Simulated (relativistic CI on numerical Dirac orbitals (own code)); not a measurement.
What each ingredient does to the levels of Fm XXVII

Base calculation: Dirac-Coulomb-Breit CI, orbitals from a KLI potential per configuration, model QED (radiative potential, 1s self-energy scaled to tabulated hydrogen-like ionisation energies), unscaled Slater integrals.

Configuration list (outside the closed core [Kr] 4d10 4f14): 5s2.5p6.5d6, 5s2.5p6.5d5.5f, 5s2.5p5.5d7, 5s2.5p6.5d5.6s, 5s2.5p6.5d5.5g, 5s.5p6.5d7, 5s2.5p5.5d6.5f, 5s2.5p6.5d5.6p, 5s2.5p6.5d4.5f.6s, 5s2.5p5.5d6.5g, 5s.5p6.5d6.5f, 5s2.5p6.5d4.6s.6p, 5s2.5p6.5d5.7s, 5s.5p6.5d6.6s, 5p6.5d7.6p, 5s2.5p6.5d4.6s2, 5s2.5p6.5d3.5f.6s2, 5s2.5p6.5d3.5g.6s2, 5s2.5p5.5d4.5f.6s2, 5p6.5d8, 5p5.5d9, 5p5.5d8.5f. Double excitations out of closed p, d and f shells are left out; levels of such configurations are missing from the list, as are those of other unlisted configurations, and high levels can miss mixing partners. These lack a partner that the ground configuration has and come out too high: 5s2.5p5.5d6.5g.

Variants: (1) P86 correlation estimate; (2) Breit term removed; (3) QED terms removed. Shifts of the energy above 5s2.5p6.5d6 3F_4, in cm⁻¹, for the lowest level and the first level of each name with at least 55 % of one term (blank where a level changes its place among those of its configuration and J or its character, or is not in the variant):

```
            Level     Base  Δ(1)   Δ(2)   Δ(3)
 5s2.5p6.5d6 3F_4        0     0      0      0
 5s2.5p6.5d6 5D_3   126902     0  +2328   -310
 5s2.5p6.5d6 3G_5   148694    +2  +2529   -301
 5s2.5p6.5d6 3H_6   149502    +2  +2691   -301
 5s2.5p6.5d6 3P_1   196650    +2  +2179   -312
 5s2.5p6.5d6 3F_3   202897    +2  +2252   -303
 5s2.5p6.5d6 5D_2   270312    -2  +4555   -607
 5s2.5p6.5d6 5D_0   278347    -2  +4441   -608
 5s2.5p6.5d6 3H_5   293471    +1  +4936   -611
 5s2.5p6.5d6 1I_6   302016    +1  +5110   -610
 5s2.5p6.5d6 1D_2   395396    +4  +4469   -603
 5s2.5p6.5d6 1S_0   435306    +2  +4443   -622
5s2.5p5.5d7 5G°_6  1139428  +939  +4656  +1302
5s2.5p5.5d7 3P°_0  1158825  +946  +4247  +1295
```

At this charge energies of transitions that change n are usually good to better than 1 %, and those within a shell (Δn = 0) to a few per cent. Terms inside the open d or f shell come out 10 to 20 % too wide with unscaled integrals.

Ionisation energy from the two ground configurations alone: base 749.007 eV; P86 correlation estimate 750.977 eV; Breit term removed 749.304 eV. The NIST ASD value (theoretical) is 749 eV.

LS names give the leading component of a level, which can be under half, so a name can repeat, a term be missing and a line seem to break the LS rules.

Cost: 4 timed runs behind this took 12 to 14 s of wall time each, on one thread of Arm Neoverse V2. The hosts were shared with other jobs.
